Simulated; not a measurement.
Cu(en)F2 (C₂H₈CuF₂N₂), relaxed as a doublet with UKS r2SCAN-D4/def2-SVP, starting from the GFN2-xTB geometry. Force threshold 0.02 eV/Å.

Start:

```tsv
atom	x (Å)	y (Å)	z (Å)
Cu1	1.5828	0.8854	-0.0340
N2	0.1502	0.0208	1.3547
C3	-1.1259	-0.2658	0.7168
C4	-0.8341	-0.8346	-0.6756
N5	0.0502	0.0977	-1.3586
H6	0.6201	-0.8194	1.6758
H7	0.0839	0.6669	2.1333
H8	-1.7416	-0.9690	1.2920
H9	-1.6746	0.6733	0.6142
H10	-0.3107	-1.7880	-0.5722
H11	-1.7724	-1.0084	-1.2181
H12	-0.4355	0.9308	-1.6747
H13	0.5402	-0.3057	-2.1493
F14	2.3995	1.3615	-1.5424
F15	2.4678	1.3544	1.4381
```

```csv
step,energy (eV),largest force component (eV/Å),SCF passes
1,-55240.5321,1.009,20
2,-55240.6056,0.660,24
3,-55240.6374,0.316,26
4,-55240.6442,0.186,25
5,-55240.6462,0.261,26
6,-55240.6539,0.044,24
7,-55240.6544,0.016,24
8,-55240.6547,0.015,23
```

Force components are those of the run's own axes.

End:

```xyz
15

Cu    1.4716    0.8264   -0.0312
N     0.1881   -0.0278    1.3583
C    -1.1062   -0.3006    0.7345
C    -0.8551   -0.8001   -0.6929
N     0.0294    0.1525   -1.3629
H     0.6333   -0.8540    1.7603
H     0.2112    0.7026    2.0720
H    -1.7257   -1.0240    1.2947
H    -1.6703    0.6465    0.6957
H    -0.3377   -1.7734   -0.6534
H    -1.8126   -0.9634   -1.2198
H    -0.4582    0.9554   -1.7628
H     0.6420   -0.2197   -2.0906
F     2.4659    1.1568   -1.5150
F     2.3245    1.5230    1.4131
```

By distances, no bond broke or formed. The bond that changes most is Cu1–N2, from 2.17 to 2.08 Å (atoms count from 1).

The force fell under the threshold at step 7, but the optimiser went on. No frequencies were taken in this run, so the end may be a saddle point.

It took 58 s on 4 threads of Arm Neoverse V1 on a shared host.
